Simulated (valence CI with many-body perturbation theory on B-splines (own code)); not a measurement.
Results of a calculation; reference values are marked as such.
# Ladder of approximations for Hs67+

Method: valence CI with perturbative core correlation (CI+MBPT): five valence electrons over a frozen Dirac-Fock core [Kr], radial functions for each j: 7 s, 7 p, 8 d, 6 f, 4 g, 1 h, with the one-electron correlation potential Σ1, the two-electron term Σ2, the three-electron term Σ3, Breit, model QED; selected CI, second order for the rest (own B-spline code, finite nucleus).

No measured spectrum was set against this ion. As an estimate, large intervals hold to a few tenths of a per cent, small ones and those within an open d or f shell to about a per cent. The list stops below the first excitations out of the core. Only levels of the ground parity were solved; by the run's estimate the other parity begins above the list, which can be wrong where configurations are misplaced.

Each rung adds one term. CI alone is the Dirac-Coulomb CI over the frozen core; QED comes last and gives the full result, which names the levels. Energies are above (4d3/2^4 4d5/2) J=5/2 on the same rung, in eV.

Levels are named by their leading jj configuration (3d3/2^4 stands for four electrons in 3d with j = 3/2), which in mixed levels can hold well under half, so a name can repeat and another be missing. Letters in brackets count levels of one name in rising energy.

```json
{"Level": "(4d3/2^3 4d5/2^2) J=5/2 [a]", "CI alone": "122.24"}
{"Level": "(4d3/2^3 4d5/2^2) J=7/2 [a]", "CI alone": "130.23"}
{"Level": "(4d3/2^3 4d5/2^2) J=3/2 [a]", "CI alone": "131.06"}
{"Level": "(4d3/2^3 4d5/2^2) J=11/2", "CI alone": "132.46"}
{"Level": "(4d3/2^3 4d5/2^2) J=9/2", "CI alone": "135.74"}
{"Level": "(4d3/2^3 4d5/2^2) J=5/2 [b]", "CI alone": "138.10"}
{"Level": "(4d3/2^3 4d5/2^2) J=7/2 [b]", "CI alone": "140.90"}
{"Level": "(4d3/2^3 4d5/2^2) J=1/2", "CI alone": "141.39"}
{"Level": "(4d3/2^3 4d5/2^2) J=3/2 [b]", "CI alone": "153.25"}
```

Task: What do these energies become with core correlation, Breit and QED?

Result: (4d3/2^3 4d5/2^2) J=5/2 [a] 121.54 (-0.706); (4d3/2^3 4d5/2^2) J=7/2 [a] 128.85 (-1.379); (4d3/2^3 4d5/2^2) J=3/2 [a] 130.19 (-0.876); (4d3/2^3 4d5/2^2) J=11/2 130.24 (-2.220); (4d3/2^3 4d5/2^2) J=9/2 133.83 (-1.907); (4d3/2^3 4d5/2^2) J=5/2 [b] 136.56 (-1.536); (4d3/2^3 4d5/2^2) J=7/2 [b] 139.06 (-1.841); (4d3/2^3 4d5/2^2) J=1/2 140.08 (-1.312); (4d3/2^3 4d5/2^2) J=3/2 [b] 152.09 (-1.163).

Task: How does the ionisation energy move along the ladder, and which term matters most?

Result: CI alone 4791.1, + Σ1 4794.0, + Σ2 4798.2, + Σ3 4798.1, + Breit 4794.9, + QED 4794.9 eV. The largest step is Σ2, 4.2 eV. NIST lists 4790 ± 40 eV (theoretical).

Timing: the run behind this took 2.3 min of wall time on one thread of Arm Neoverse V2. The host was shared, so the time is rough.
